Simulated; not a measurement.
Reactions of C$_{2}$H$_{6}$FNOSi, SMILES `COC(=N)[SiH2]F`.

Calculated with an electronic-structure code (gas phase, PBE0-D4/def2-TZVP geometries, no zero-point term in ΔE). CCSD(T)/CBS adds triple-zeta CCSD(T) − MP2 to the extrapolated MP2 energy (def2 sets, frozen cores). This one scheme is used for every species. def2 core potentials past Kr. For Sn outer-core shells are correlated without core-valence functions, which leaves a few kJ/mol of doubt a bond. Each species was taken in one conformer, which may not be the lowest.

Q: Order these by ΔE at CCSD(T)/CBS, lowest first. (Best estimate.)
A. `COC(=N)[SiH2]F` + `COBS` → `F[SiH2]OBS` + `COC(C)=N`
B. `COC(=N)[SiH2]F` + `BNC` → `BN(C)[SiH2]F` + `COC=N`
C. `COC(=N)[SiH2]F` + `C1C[SiH2]1` → `F[SiH2]C1C[SiH2]1` + `COC=N`
D. `COC(=N)[SiH2]F` + `CF` → `FC[SiH2]F` + `COC=N`
E. `COC(=N)[SiH2]F` + `BCS` → `BCS[SiH2]F` + `COC=N`
F. `COC(=N)[SiH2]F` + `BBCl` → `BB[SiH2]F` + `COC(=N)Cl`
G. `COC(=N)[SiH2]F` + `C#[C][SnH3]` → `C#C[SiH2]F` + `CO[C](=N)[SnH3]`

A: A (-189.5 kJ/mol), E (-75.8 kJ/mol), B (-61.8 kJ/mol), C (-31.7 kJ/mol), G (+5.7 kJ/mol), D (+14.4 kJ/mol), F (+160.9 kJ/mol).

Largest T1 diagnostic: 0.014, for `CO[C](=N)[SnH3]`.

Wall-clock times of runs on species here (5 to 12 atoms): PBE0-D4/def2-TZVP relaxation (19 runs), 4.2 s to 3.1 min each; PBE0-D4/def2-TZVP vibrational analysis (13 runs), 7.5 s to 4.4 min each. They ran on 2 to 4 threads of various AMD EPYC, Arm Neoverse and Intel Xeon processors (where recorded). Some hosts were shared with other jobs. The program was a development build.
